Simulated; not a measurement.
Gd+, 63 electrons, occupied as [Xe] 4f7 5d1 6s1. All-electron calculation, scalar-relativistic Kohn-Sham, PBE, spin-unpolarised, spherical densities, point nucleus. Program: a radial shooting solver on a logarithmic mesh with Libxc functionals.

Local quantities along the radius. ELF = 1/(1 + alpha^2) is the electron localisation function; alpha = (tau - tau_W)/tau_unif compares the Pauli kinetic energy density with that of the uniform gas; 4 pi r^2 rho is in e/bohr. tau is taken from the large components.

r (bohr)	ELF	alpha	4 pi r^2 rho
0.001255	0.999	0.02434	5.980
0.001715	0.999	0.02586	9.784
0.002343	0.999	0.02865	15.66
0.003201	0.999	0.03351	24.34
0.004373	0.998	0.04196	36.34
0.005974	0.997	0.05735	51.37
0.008228	0.992	0.08882	67.88
0.01124	0.976	0.1569	80.78
0.01536	0.905	0.3239	85.45
0.02098	0.650	0.7342	80.80
0.02866	0.354	1.350	75.41
0.03915	0.395	1.238	83.71
0.05349	0.665	0.7097	105.1
0.07366	0.729	0.6101	112.3
0.1006	0.454	1.097	92.78
0.1375	0.384	1.266	87.08
0.1878	0.702	0.6514	100.3
0.2566	0.640	0.7507	74.68
0.3505	0.221	1.877	42.39
0.4789	0.633	0.7614	48.90
0.6595	0.666	0.7076	39.66
0.901	0.331	1.422	19.06
1.231	0.460	1.083	11.60
1.682	0.607	0.8041	6.690
2.297	0.265	1.667	2.409
3.138	0.117	2.754	0.8437
4.288	0.254	1.712	0.3422
5.905	0.186	2.092	0.07408
8.067	0.016	7.756	0.005749
11.02	0.000	91.81	0.0001052

On this mesh the ELF has minima near r = 0.034, 0.12, 0.35, 1.0, 3.1 bohr, which separate the shells, and maxima near 0.063 (0.74), 0.22 (0.74), 0.56 (0.73), 1.7 (0.61), 5.0 (0.27).

Cost: the calculation behind this took 0.24 s on one thread (processor not recorded).
